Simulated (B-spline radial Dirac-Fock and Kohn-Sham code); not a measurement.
## Sg⁶⁺ 5p3/2: cross section and angular parameters

System: the Sg⁶⁺ ion in the configuration [Rn] 5f14 (predicted ground configuration); threshold 425.1 eV (orbital energy of the model). Model: Dirac-Hartree-Slater photoionisation with a Latter tail; cross sections with all multipoles, angular parameters from the dipole term and its interference with E2. Program: an atomic code on a B-spline grid.

Input of the calculation (task.json; shells as n, l, electrons):

```json
{"items": [{
  "Z": 106,
  "q": 6,
  "cfg": [[1, 0, 2], [2, 0, 2], [2, 1, 6], [3, 0, 2], [3, 1, 6], [3, 2, 10], [4, 0, 2], [4, 1, 6], [4, 2, 10], [4, 3, 14], [5, 0, 2], [5, 1, 6], [5, 2, 10], [5, 3, 14], [6, 0, 2], [6, 1, 6]],
  "A": 269,
  "rrms": 5.9666,
  "do": "xps",
  "hv": [91.0, 96.9, 113.0, 121.0, 143.0, 156.0, 166.0, 200, 218.0, 287.0, 400, 426.0, 490.0, 543.0, 656.0, 791.0, 1000, 1253.6, 1320.0, 1950.0, 2000.0, 2580.0, 2984.4, 3210.0, 3510.0, 5414.7, 7750.0, 8047.8, 9251.7, 12500.0]
}]}
```

Launch: `python xray2_run.py task.json out`

| hν (eV) | σ (kb) | β | γ | δ |
| --- | --- | --- | --- | --- |
| 490 | 171 | -0.696 | -0.153 | 0.070 |
| 543 | 154 | -0.506 | -0.169 | 0.085 |
| 656 | 126 | -0.174 | -0.085 | 0.092 |
| 791 | 102 | 0.121 | 0.054 | 0.083 |
| 1000 | 77.6 | 0.439 | 0.222 | 0.063 |
| 1253.6 | 57.9 | 0.691 | 0.339 | 0.041 |
| 1320 | ? | ? | ? | ? |
| 1950 | 30.7 | 1.062 | 0.386 | 0.006 |
| 2000 | 29.6 | 1.079 | 0.383 | 0.004 |
| 2580 | 19.8 | 1.238 | 0.314 | -0.007 |
| 2984.4 | 15.4 | 1.317 | 0.253 | -0.011 |
| 3210 | 13.6 | 1.353 | 0.219 | -0.011 |
| 3510 | 11.7 | 1.394 | 0.176 | -0.011 |
| 5414.7 | 5.35 | 1.562 | -0.006 | -0.002 |
| 7750 | 2.65 | 1.662 | -0.041 | 0.014 |
| 8047.8 | 2.46 | 1.671 | -0.035 | 0.015 |
| 9251.7 | 1.85 | 1.701 | 0.007 | 0.023 |
| 12500 | 0.970 | 1.751 | 0.210 | 0.038 |

Task: Give the values at 1320 eV.

Result: σ = 53.9 kb, β = 0.742, γ = 0.357, δ = 0.036.
